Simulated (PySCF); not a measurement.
Molecule: SMILES COB(F)P, CH5BFOP.

Molfile (atoms numbered from 1):
```
CH5BFOP
     RDKit          3D

 10  9  0  0  0  0  0  0  0  0999 V2000
   -1.6623   -0.2052    0.0840 C   0  0  0  0  0  0  0  0  0  0  0  0
   -0.3500   -0.6012   -0.2514 O   0  0  0  0  0  0  0  0  0  0  0  0
    0.6841    0.2500   -0.3277 B   0  0  0  0  0  0  0  0  0  0  0  0
    0.5006    1.5549   -0.1034 F   0  0  0  0  0  0  0  0  0  0  0  0
    2.4189   -0.3781   -0.8921 P   0  0  0  0  0  0  0  0  0  0  0  0
   -1.9822   -0.7532    0.9826 H   0  0  0  0  0  0  0  0  0  0  0  0
   -2.3389   -0.4673   -0.7427 H   0  0  0  0  0  0  0  0  0  0  0  0
   -1.7299    0.8755    0.2773 H   0  0  0  0  0  0  0  0  0  0  0  0
    2.3637   -1.6122   -0.1850 H   0  0  0  0  0  0  0  0  0  0  0  0
    3.1514    0.3263    0.1067 H   0  0  0  0  0  0  0  0  0  0  0  0
  1  2  1  0
  2  3  1  0
  3  4  1  0
  3  5  1  0
  1  6  1  0
  1  7  1  0
  1  8  1  0
  5  9  1  0
  5 10  1  0
M  END
```

Spin–spin couplings on one PBE0-D3(BJ)/def2-SVP geometry, PySCF, gas phase, non-relativistic, equivalent pairs averaged (spin–dipole term only in couplings to heteroatoms); isotopes $^{11}$B, $^{19}$F, $^{31}$P, $^{1}$H, $^{13}$C, $^{17}$O; functional B3LYP.

Question: How do the couplings (Hz) change with the basis set? Times are CPU seconds on shared hosts with different chips, so compare them loosely. Far from the basis limit: pcJ-0, 6-31G*, def2-TZVP, cc-pVTZ.

Answer: 
| basis set | functions | $^{1}J$(B3,F4) | $^{1}J$(P5,H9) | $^{1}J$(C1,H6) | $^{1}J$(C1,O2) | $^{1}J$(B3,P5) | $^{1}J$(O2,B3) | $^{2}J$(F4,P5) | core-s |
| --- | --- | --- | --- | --- | --- | --- | --- | --- | --- |
| pcJ-0 | 84 | -306.7 | 151.6 | 127.2 | 22.3 | 22.0 | 14.9 | -69.4 | 7 |
| 6-31G* | 84 | -89.7 | 198.3 | 153.9 | 8.3 | 66.5 | -10.6 | 18.6 | 6.7 |
| def2-TZVP | 191 | -188.5 | 165.9 | 142.4 | 23.0 | 73.3 | -1.7 | -1.0 | 30 |
| cc-pVTZ | 224 | -218.5 | 141.4 | 132.9 | 22.4 | 71.8 | 1.4 | -19.5 | 38 |

The Fermi-contact term samples the wavefunction at the nucleus, which is why sets with added tight s functions (names with J) are made for couplings.

Hardware used for the timed runs behind this: one thread of Arm Neoverse V1 or Arm Neoverse V2. The machines were shared with other jobs.
